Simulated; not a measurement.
Start from `C[O][In]([F])[SH]` and change one element to get `C[O][Al]([F])[SH]`.

PBE0-D4/def2-TZVP geometries, multiplicity 1. Each molecule was computed in one conformer, which needn't be the lowest.

Elements past krypton have def2 core potentials.

```
                               property  `C[O][In]([F])[SH]`
  HOMO–LUMO gap (B3LYP/def2-TZVPP) / eV                 5.16
      HOMO energy (PBE/def2-TZVPP) / eV                -6.39
      LUMO energy (PBE/def2-TZVPP) / eV                -3.03
HOMO–LUMO gap (ωB97M-V/def2-TZVPP) / eV                 9.96
    HOMO energy (B3LYP/def2-TZVPP) / eV                -7.63
  HOMO energy (ωB97M-V/def2-TZVPP) / eV               -10.18
```

(1) Give the same properties after the change, and the shifts. (An estimate is asked.)

## Answers

(1) The calculation gave: 
| property | `C[O][Al]([F])[SH]` | shift |
| --- | --- | --- |
| HOMO–LUMO gap (B3LYP/def2-TZVPP) / eV | 6.66 | 1.50 |
| HOMO energy (PBE/def2-TZVPP) / eV | -6.59 | -0.20 |
| LUMO energy (PBE/def2-TZVPP) / eV | -1.50 | 1.53 |
| HOMO–LUMO gap (ωB97M-V/def2-TZVPP) / eV | 11.05 | 1.09 |
| HOMO energy (B3LYP/def2-TZVPP) / eV | -7.60 | 0.03 |
| HOMO energy (ωB97M-V/def2-TZVPP) / eV | -10.06 | 0.12 |

B3LYP here is the variant with VWN-RPA as its local correlation; programs differ in this.

Positive LUMOs are unbound, so they and the gaps depend on the basis.

Wall-clock times of runs on species here (9 atoms): PBE0-D4/def2-TZVPP single point (2 runs), 2.5 to 4.1 s each on 2 to 4 threads; PBE0-D4/def2-TZVP vibrational analysis, 2 min on 4 threads. They ran on AMD EPYC 7R13 or Intel Xeon at 2.8 GHz. The hosts were shared, so the times are rough. The program was a development build.
